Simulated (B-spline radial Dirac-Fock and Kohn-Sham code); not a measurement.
**Auger decay of the K hole in Rf⁴⁺**

System: rutherfordium as Rf⁴⁺, configuration [Rn] 5f14 (predicted ground configuration).

The computed values come from a B-spline atomic structure program: independent-particle rates on relativistic LDA orbitals of the hole state (multipoles up to L = 3, Coulomb Auger matrix elements, transition energies from Dirac-Fock). Kinetic energies are configuration averages from the vacuum level; the two-hole energies are estimated from single-hole states. The rates lack the Breit term, which in heavy atoms raises K-L1L1 and K-L1L2.

```csv
transition,kinetic energy (eV),width (meV),share (%)
K-L1L1,94402.6,313,11.7
K-L1L2,95404.7,555,20.8
K-L2L2,96276.4,24.3,0.9
K-L1L3,102574.9,194,7.3
K-L2L3,103500.6,398,14.9
K-L3L3,110654.0,103,3.9
K-L1M1,117433.6,131,4.9
K-L1M2,117868.9,133,5.0
K-L2M1,118420.3,92.9,3.5
K-L1M3,119600.7,50.7,1.9
K-L2M3,120594.9,88.9,3.3
K-L1N1,123440.0,36.3,1.4
K-L1N2,123651.4,37.0,1.4
K-L1N3,124136.1,14.3,0.5
K-L2N1,124440.0,24.3,0.9
K-L2N3,125137.8,24.1,0.9
K-L3M1,125533.1,30.5,1.1
K-L3M2,125976.4,71.3,2.7
K-L3M3,127711.2,45.8,1.7
K-L3N2,131757.4,18.6,0.7
K-L3N3,132242.7,12.5,0.5
K-M1M1,140250.3,13.3,0.5
K-M1M2,140727.1,22.6,0.8
K-M2M3,142884.2,16.3,0.6
```

The listed channels hold 92 % of the non-radiative rate. Summed by principal shells, of 2.67 eV in all: KLL 59.5 %, KLM 26.0 %, KLN 7.1 %, KMM 2.7 %, KLO 1.9 %, KMN 1.5 %.
